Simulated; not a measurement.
I₃In, charge +1, doublet, at a GFN2-xTB geometry (such geometries of metal compounds can be far from the true shape) (a state made from the parent by changing its charge; the spin is typed, not shown lowest) (all electrons, no relativity); the program with HF/STO-3G.

Starting point, a job that works:

Here is a job for the program.
Input:
```yaml
crystal:
  periodic: [false, false, false]
  atoms:
    - {symbol: In, position_ang: [-0.00000000, 0.00000000, 0.00000000]}
    - {symbol: I, position_ang: [2.59339744, -0.42076413, -0.82340452]}
    - {symbol: I, position_ang: [-0.95084291, -1.26327639, 2.25405818]}
    - {symbol: I, position_ang: [-1.64255453, 1.68404052, -1.43065366]}
basis:
  gaussian:
    orbitals: STO-3G
hamiltonian:
  xc: hf
total_charge: 1
magnetization: {spin_polarized: true, initial_magnetization: 1}
```

It converges to -26234.94940 Eh.

Edit:
Input:
```diff
-    - {symbol: I, position_ang: [-1.64255453, 1.68404052, -1.43065366]}
+    - {symbol: I, position_ang: [-0.49276636, 0.50521216, -0.42919610]}
 basis:
```

Task: Predict the outcome of the edited job.

Result: Two atoms were placed far too close. The run ends without an error, but with the wrong result: -26204.31096 Eh against -26234.94940 Eh for the correct input (30.64 Eh).

Edit:
```diff
 crystal:
-  periodic: [false, false, false]
   atoms:
```

Task: What happens when this is run?

Result: periodic was left out. The program stops before any SCF cycle: `Error: YAML parse error: error: line 2 column 3: crystal: missing field 'lattice' (a structure is typed as 'lattice' and 'atoms', a molecule's as 'atoms' in Å alone, or read from a run's directory, 'checkpoint')`.

Edit:
```diff
   xc: hf
-total_charge: 1
+total_charge: 1.5
 magnetization: {spin_polarized: true, initial_magnetization: 1}
```

Task: What happens when this is run?

Result: The charge isn't a whole number. The program stops before any SCF cycle: `Error: invalid value for 'total_charge': a molecule in open space takes a whole number`.
